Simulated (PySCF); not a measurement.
## Dipole moment and polarisability of `C#Cc1nnc(C(F)(F)F)s1`

Species: C₅HF₃N₂S.
Cartesian coordinates in Å at the GFN2-xTB level; atoms count from 1:
```xyz
12
C5HF3N2S angstrom
C      3.7083   -0.1642    0.9796
C      2.5324   -0.2534    0.7478
C      1.1673   -0.3127    0.4588
N      0.3843   -1.3049    0.7389
N     -0.8564   -1.1289    0.3700
C     -1.0718    0.0042   -0.2074
C     -2.4038    0.4428   -0.7201
F     -3.3530   -0.4654   -0.5187
F     -2.3683    0.6951   -2.0395
F     -2.8107    1.5808   -0.1324
S      0.3383    1.0166   -0.3522
H      4.7345   -0.1108    1.1934
```

Level: B3LYP/def2-SVPD (PySCF), static field, nuclei fixed, core orbitals frozen in the response. The polarisability tensor in these axes (au):

```
x   139.72  -1.05  19.55
y    -1.05  78.94 -10.30
z    19.55 -10.30  66.72
```

Question: Diagonalise the tensor; give its mean and Δα, where Δα² is half the sum of the squared differences of the eigenvalues.

Answer: Principal values 57.38, 83.17 and 144.81 au; mean 95.12 au = 14.10 Å³ = 15.68 × 10⁻⁴⁰ C²·m²/J; Δα = 77.81 au (82 % of the mean).

Question: What is the dipole moment, and where does it point?

Answer: (3.60, 2.11, -0.15) D, 4.17 D in size, pointing from the negative to the positive side. Measured along this direction, the outermost atoms are F8 at the negative end and H12 at the positive end.

Question: In TDDFT the mean static polarisability is Σ f/ω² over all singlet excitations (ω in hartree). How much of it do the 8 lowest give? Their energies (eV) and oscillator strengths: 3.80, 0.0000; 4.75, 0.2499; 4.93, 0.0002; 5.49, 0.0200; 5.51, 0.0004; 5.62, 0.0001; 5.73, 0.0053; 6.06, 0.0215.

Answer: They add up to 9.28 au, 9.8 % of the 95.12 au; the largest single term is 8.21 au, from the state at 4.75 eV. Terms in order: 0.00, 8.21, 0.00, 0.49, 0.01, 0.00, 0.12, 0.43 au. Higher excitations give the rest. The strengths listed sum to 0.297.

Question: What would n − 1 = 2πNα be for an ideal gas of these molecules at 400 K and 1 atm, electronic part alone?

Answer: N = p/kT = 1.8347 × 10¹⁹ cm⁻³, so n − 1 = 2π × N × 14.10 × 10⁻²⁴ cm³ = 1625 × 10⁻⁶ at long wavelengths, for an ideal gas.

Question: What depolarisation ratio follows for Rayleigh scattering of linearly polarised light, taking the static tensor?

Answer: ρ = 3Δα²/(45ᾱ² + 4Δα²) = 18164.0/(407178 + 24218.7) = 0.0421.

Question: Give the eigenvalues of the traceless quadrupole moment Θ = ½Σq(3rr − r²1), origin at the centre of nuclear charge.

Answer: -11.89, -3.28, 15.17 D·Å. The values depend on the origin, since the dipole doesn't vanish. The electronic extent ⟨r²⟩ about the same centre is 2024 bohr², a root-mean-square distance of 2.54 Å for the 88 electrons.

Question: Find the Langevin capture rate constant for O2+ (31.990 u) meeting this molecule (177.981 u), k = 2.342 × 10⁻⁹ cm³/s × √(α in Å³ / reduced mass in u).

Answer: The reduced mass is 27.12 u, so k = 1.69 × 10⁻⁹ cm³/s. The formula leaves out the permanent dipole, which adds to the capture rate.

Geometry: GFN2-xTB; no solvent, vibrations or thermal averaging.

Cost: the TDDFT B3LYP/def2-SVPD run behind this (12 atoms in its input) took 50 s of wall time on one thread of Intel Xeon Platinum 8488C, with a peak memory of 0.99 GiB. The host was shared with other jobs, which can slow a run.
